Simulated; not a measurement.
Results of a calculation; reference values are marked as such.
Species: Ts. Configuration: [Rn] 5f14 6d10 7s2 7p4 6f1 (a chosen configuration; the ground configuration is not known).

Code: a radial shooting solver on a logarithmic mesh with Libxc functionals. Model: scalar-relativistic Kohn-Sham, PBEsol, spin-unpolarised, spherical densities, point nucleus.

Energy parts (hartree):
part                        energy
total                  -53172.4900
kinetic                 76167.1552
electron-nucleus      -147058.2119
Hartree                 18454.5886
exchange-correlation     -736.0219

Orbitals (lengths in bohr, moments of r in powers of bohr):
orbital  occ.  eigenvalue (hartree)       <r>      <r^2>
1s          2             -8092.057  0.008822  0.0001161
2s          2             -1688.918   0.03727   0.001683
2p          6             -1205.696   0.03922   0.001901
3s          2             -457.5903   0.09831    0.01114
3p          6             -329.9311    0.1106    0.01424
3d         10             -263.2732    0.1026    0.01229
4s          2             -134.2702    0.2099    0.04981
4p          6             -93.23435    0.2417    0.06635
4d         10             -67.93994    0.2500    0.07179
4f         14             -45.35302    0.2362    0.06413
5s          2             -37.00293    0.4110     0.1890
5p          6             -23.22113    0.4855     0.2644
5d         10             -13.83736    0.5442     0.3349
5f         14              -5.37808    0.6255     0.4513
6s          2              -7.96681    0.8147     0.7383
6p          6              -4.02302     1.025      1.171
6d         10              -1.38107     1.347      2.057
6f          1              -0.01556     17.11      320.1
7s          2              -1.16217     1.834      3.755
7p          4              -0.42787     2.681      8.102

The highest occupied level is 6f at -0.423 eV. Summed over all electrons, <r^2> = 403.1 bohr^2, which gives a Langevin (diamagnetic) susceptibility term of -319 x 10^-6 cm^3/mol. The density falls to 0.001 e/bohr^3 at r = 4.51 bohr.

The run behind this needed 0.23 s of wall time on one thread (processor not recorded).
